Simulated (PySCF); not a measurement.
Isomers of C10H8N2.

All values: PBE0/pcSseg-1 (PySCF) at GFN2-xTB geometries, gas phase, one conformer each. Dipoles and anisotropies that the point group forbids are given as zero.

Problem. Rank by the lowest IAO charge on any atom, highest value first.
A. `[cH:1]1[cH:2][cH:3][c:4](-[c:5]2[cH:6][cH:7][cH:8][cH:9][n:10]2)[n:11][cH:12]1` with C3–C4–C5–C6 180°
B. `[CH:1]#[C:2][c:3]1[n:4][n:5][cH:6][c:7]([CH2:8][CH3:9])[c:10]1[C:11]#[CH:12]` with C6–C7–C8–C9 92°
C. `[cH:1]1[cH:2][cH:3][c:4](-[c:5]2[cH:6][cH:7][n:8][n:9][cH:10]2)[cH:11][cH:12]1` with C3–C4–C5–C6 39°
D. `[CH:1]#[C:2][CH2:3][n:4]1[n:5][cH:6][c:7]2[cH:8][cH:9][cH:10][cH:11][c:12]12` with C2–C3–N4–N5 117°

Solution. C (-0.159 e), D (-0.223 e), A (-0.291 e), B (-0.411 e).

Problem. Rank by the highest Hirshfeld charge on any atom, highest value first.
A. `[cH:1]1[cH:2][n:3][cH:4][c:5](-[c:6]2[cH:7][cH:8][n:9][cH:10][cH:11]2)[cH:12]1` with C4–C5–C6–C7 -139°
B. `[CH:1]#[C:2][CH2:3][n:4]1[n:5][cH:6][c:7]2[cH:8][cH:9][cH:10][cH:11][c:12]12` with C2–C3–N4–N5 117°
C. `[CH2:1]=[C:2]([C:3]#[C:4][C:5]#[N:6])/[CH:7]=[CH:8]/[CH2:9][CH2:10][C:11]#[N:12]` with C1–C2–C7–C8 180°, C7–C8–C9–C10 115°, C8–C9–C10–C11 -61°

Solution. B (+0.097 e), C (+0.083 e), A (+0.058 e).

Problem. Rank by HOMO energy, lowest first.
A. `[CH:1]#[C:2][CH2:3][n:4]1[n:5][cH:6][c:7]2[cH:8][cH:9][cH:10][cH:11][c:12]12` with C2–C3–N4–N5 117°
B. `[cH:1]1[cH:2][c:3](-[c:4]2[cH:5][cH:6][n:7][cH:8][cH:9]2)[cH:10][cH:11][n:12]1` with C2–C3–C4–C5 -41°
C. `[cH:1]1[cH:2][n:3][cH:4][c:5](-[c:6]2[cH:7][cH:8][n:9][cH:10][cH:11]2)[cH:12]1` with C4–C5–C6–C7 -139°
D. `[cH:1]1[cH:2][cH:3][c:4](-[c:5]2[cH:6][cH:7][n:8][n:9][cH:10]2)[cH:11][cH:12]1` with C3–C4–C5–C6 39°
E. `[CH2:1]=[N:2][c:3]1[cH:4][cH:5][cH:6][c:7]2[cH:8][cH:9][cH:10][n:11][c:12]12` with C1–N2–C3–C4 138°
F. `[cH:1]1[cH:2][cH:3][c:4](-[c:5]2[cH:6][cH:7][cH:8][cH:9][n:10]2)[n:11][cH:12]1` with C3–C4–C5–C6 180°

Solution. B (-7.57 eV), C (-7.44 eV), F (-6.92 eV), D (-6.61 eV), A (-6.47 eV), E (-6.12 eV).

All values together:

| SMILES | μ (D) | HOMO (eV) | LUMO (eV) | lowest IAO charge (e) | highest IAO charge (e) | lowest Hirshfeld charge (e) | highest Hirshfeld charge (e) |
| --- | --- | --- | --- | --- | --- | --- | --- |
| c1ccc(-c2ccccn2)nc1 | 0.00 | -6.92 | -1.55 | -0.291 (N) | +0.178 (H) | -0.144 (N) | +0.058 (H) |
| c1cncc(-c2ccncc2)c1 | 2.35 | -7.44 | -1.60 | -0.279 (N) | +0.163 (H) | -0.164 (N) | +0.058 (H) |
| C#CCn1ncc2ccccc21 | 1.56 | -6.47 | -0.88 | -0.223 (C) | +0.205 (H) | -0.131 (N) | +0.097 (H) |
| C#Cc1nncc(CC)c1C#C | 4.91 | -6.79 | -2.10 | -0.411 (C) | +0.210 (H) | -0.113 (C) | +0.102 (H) |
| c1ccc(-c2cccnn2)cc1 | 3.69 | -6.59 | -1.64 | -0.166 (N) | +0.179 (H) | -0.106 (N) | +0.064 (H) |
| C=C(C#CC#N)/C=C/CCC#N | 5.36 | -7.41 | -2.33 | -0.295 (C) | +0.181 (H) | -0.230 (N) | +0.083 (C) |
| c1cc(-c2ccncc2)ccn1 | 0.00 | -7.57 | -1.76 | -0.276 (N) | +0.159 (H) | -0.162 (N) | +0.053 (H) |
| C=Nc1cccc2cccnc12 | 2.29 | -6.12 | -1.69 | -0.280 (N) | +0.164 (H) | -0.142 (N) | +0.058 (H) |
| c1ccc(-c2ccnnc2)cc1 | 4.92 | -6.61 | -1.77 | -0.159 (C/N) | +0.167 (H) | -0.112 (N) | +0.060 (H) |

Conformers: `[cH:1]1[cH:2][cH:3][c:4](-[c:5]2[cH:6][cH:7][cH:8][cH:9][n:10]2)[n:11][cH:12]1` with C3–C4–C5–C6 180°; `[cH:1]1[cH:2][n:3][cH:4][c:5](-[c:6]2[cH:7][cH:8][n:9][cH:10][cH:11]2)[cH:12]1` with C4–C5–C6–C7 -139°; `[CH:1]#[C:2][CH2:3][n:4]1[n:5][cH:6][c:7]2[cH:8][cH:9][cH:10][cH:11][c:12]12` with C2–C3–N4–N5 117°; `[CH:1]#[C:2][c:3]1[n:4][n:5][cH:6][c:7]([CH2:8][CH3:9])[c:10]1[C:11]#[CH:12]` with C6–C7–C8–C9 92°; `[cH:1]1[cH:2][cH:3][c:4](-[c:5]2[cH:6][cH:7][cH:8][n:9][n:10]2)[cH:11][cH:12]1` with C3–C4–C5–C6 180°; `[CH2:1]=[C:2]([C:3]#[C:4][C:5]#[N:6])/[CH:7]=[CH:8]/[CH2:9][CH2:10][C:11]#[N:12]` with C1–C2–C7–C8 180°, C7–C8–C9–C10 115°, C8–C9–C10–C11 -61°; `[cH:1]1[cH:2][c:3](-[c:4]2[cH:5][cH:6][n:7][cH:8][cH:9]2)[cH:10][cH:11][n:12]1` with C2–C3–C4–C5 -41°; `[CH2:1]=[N:2][c:3]1[cH:4][cH:5][cH:6][c:7]2[cH:8][cH:9][cH:10][n:11][c:12]12` with C1–N2–C3–C4 138°; `[cH:1]1[cH:2][cH:3][c:4](-[c:5]2[cH:6][cH:7][n:8][n:9][cH:10]2)[cH:11][cH:12]1` with C3–C4–C5–C6 39°.

Cost: 9 timed runs behind this (PBE0/pcSseg-1 NMR shielding; inputs of 20 atoms) needed 46 s to 2.7 min of wall time each (median 77 s), on one thread of Arm Neoverse V1 (where recorded). Some hosts were shared, so the times are rough.
